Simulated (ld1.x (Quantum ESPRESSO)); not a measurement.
# Th (Z = 90): excitation energies, all-electron against TM

ld1.x (Quantum ESPRESSO) 7.5 input, shortened:

```
&input
   title='Th', zed=90., rel=1, dft='PBE', iswitch=3,
   config='[Rn] 5f0 6d2 7s1 7p0'
 /
 &inputp
   pseudotype=2, tm=.true., lloc=2,
   nlcc=.true., new_core_ps=.true.
 /
4
6S  1  0   2.00   0.00  1.60  1.60  0.0
6P  2  1   6.00   0.00  2.62  2.62  0.0
5F  4  3   0.00   0.00  1.36  1.36  0.0
6D  3  2   2.00   0.00  3.38  3.38  0.0
 &test
   configts(1)='5f0 6s2 6p6 6d2 7s1 7p0'
 /
```

Occupied shells without a wave of their own: 7s. They enter only through the test configuration that unscreens the potential, and ld1.x also counts them in the model core charge.

Energies are relative to the spin-unpolarised reference configuration 5f0 6s2 6p6 6d2 7s1 7p0; without spin polarisation the order of configurations can differ from experiment. Not all tests gave a result: 1 of 7 tests not solved or not reliable. Left out of the table: 5f1 6s2 6p6 6d1 7s2 7p0 (solver errors, printed error -10.6 eV).

ld1.x takes every shell without a wave as core, so the model core holds the 7s electrons as well and exchange and correlation see them twice. This cancels in the reference configuration, but the file is broken for other ones, and its errors say nothing about a proper core correction.

```tsv
valence configuration	charge	ΔE all-electron (eV)	error AE − PS (meV)
5f0 6s2 6p6 6d2 7s2 7p0	0	-6.886	+1404
5f0 6s2 6p6 6d2 7s0 7p0	+2	12.183	-3040
5f0 6s2 6p6 6d1 7s0 7p0	+3	31.001	-4116
5f0 6s2 6p6 6d1 7s2 7p0	+1	-0.685	+1897
5f0 6s2 6p6 6d2.5 7s1.5 7p0	0	-6.200	+689
5f0 6s2 6p6 6d2 7s1 7p1	0	-3.629	+23
```

These tests converged, but a pseudo level misses the all-electron one widely, so the file describes the atom poorly there or has found another state: 5f0 6s2 6p6 6d2 7s0 7p0: empty 7s by 4.5 eV (a node warning on the way); 5f0 6s2 6p6 6d1 7s0 7p0: empty 7s by 6.0 eV (a node warning on the way); 5f0 6s2 6p6 6d2.5 7s1.5 7p0: 7s by 1.1 eV; 5f0 6s2 6p6 6d2 7s1 7p1: 7s by 1.6 eV.

The potential misses its own reference levels by up to 2.0 eV, so it is not fit for use.

The run behind this took 3.6 s on one thread (processor not recorded).
